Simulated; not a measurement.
Cu+, 28 electrons, occupied as [Ar] 3d10. Method: Dirac Kohn-Sham, exchange-only LDA, spin-unpolarised, spherical densities, point nucleus; computed with a radial shooting solver on a logarithmic mesh with Libxc functionals.

Radial electron density D(r) = 4 pi r^2 rho(r):

r (bohr)  D(r) (e/bohr)
0.003029          1.813
0.003498          2.338
0.004008          2.961
0.004629          3.785
0.005303          4.749
0.006124          6.001
0.007016          7.434
0.008103          9.250
0.009284          11.27
0.01072           13.75
0.01238           16.55
0.01419           19.46
0.01638           22.73
0.01877           25.87
0.02168           29.05
0.02483           31.70
0.02868           33.87
0.03286           35.08
0.03795           35.33
0.04348           34.56
0.05021           32.90
0.05753           30.92
0.06644           29.03
0.07673           28.08
0.0879            28.59
0.1015            30.75
0.1163            33.94
0.1343            37.49
0.1539            39.74
0.1777            39.72
0.2036            36.92
0.2352            31.56
0.2694            25.64
0.3111            20.46
0.3593            17.91
0.4117            18.16
0.4754            20.16
0.5447            22.00
0.6291            22.36
0.7207            20.69
0.8323            17.23
0.9536            13.29
1.101             9.346
1.262             6.334
1.457             4.030
1.669             2.566
1.928             1.558
2.227            0.9160
2.551            0.5293
2.946            0.2754
3.375            0.1358
3.898           0.05710
4.466           0.02207
5.158          0.006844
5.909          0.001892
6.824         0.0003889

D(r) has 3 maxima, at r = 0.0365, 0.165, 0.600 bohr, and minima at 0.0786, 0.377 bohr, inside which lie 2.11, 10.85 electrons.

Time and hardware: the run behind this took 0.09 s (wall time) on one thread (processor not recorded).
